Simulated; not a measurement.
Results of a calculation; reference values are marked as such.
Numerical settings for the thorium ion Th3+, [Rn] 5f1. Level of theory: scalar-relativistic Kohn-Sham, PBE, spin-polarised, spherical densities, finite nucleus; open shells are filled with parallel spins first (spin-orbit coupling, left out, can overturn this in heavy ions); Fermi nuclear charge, rms radius 5.7848 fm (a radial shooting solver on a logarithmic mesh with Libxc functionals). The defaults (mesh step 0.008 in ln r, mesh end at 40 bohr or more with all orbitals vanishing there, Anderson mixing 0.5 over 9 steps, residual threshold near 1e-9 with the energy settled to 1e-9 hartree or 1e-11 of itself, here a cap of 57 iterations) give E = -26432.156 hartree and 5f at -22.956 eV in 15 iterations. Run on one thread of a shared host, so times are rough (Arm Neoverse V1): 0.35 s of CPU time, 0.35 s wall, 15 iterations on 2259 mesh points. Changes against that run (0 stands for a change within the tolerance of the run):

setting                    iterations  converged  E (mhartree)  e(5f) (meV)  CPU (s)
mesh step in ln r 0.2               4         no      diverged            -     0.02
mesh step in ln r 0.12              4         no      diverged            -     0.02
mesh step in ln r 0.012            15        yes             0            0     0.24
mesh end (bohr) 20                 15        yes             0            0     0.34
mesh end (bohr) 12                 15        yes             0            0     0.34
residual threshold 1e-16           57         no             0            0     0.62
residual threshold 1e-05           11        yes             0      +0.0368     0.28
mixing 1.5                         15        yes             0            0     0.34
linear mixing, mixing 0.2          57         no      -0.00257      -0.0178      1.1
linear mixing, mixing 1            57         no     +8.72e+03    -3.97e+04      1.9
mixing history 2                   19        yes             0            0     0.39
iteration cap 8                     8         no        +0.012        +4.35     0.21

No run marked as converged misses the energy by more than 1 mhartree. A mesh that ends early acts as a hard wall.
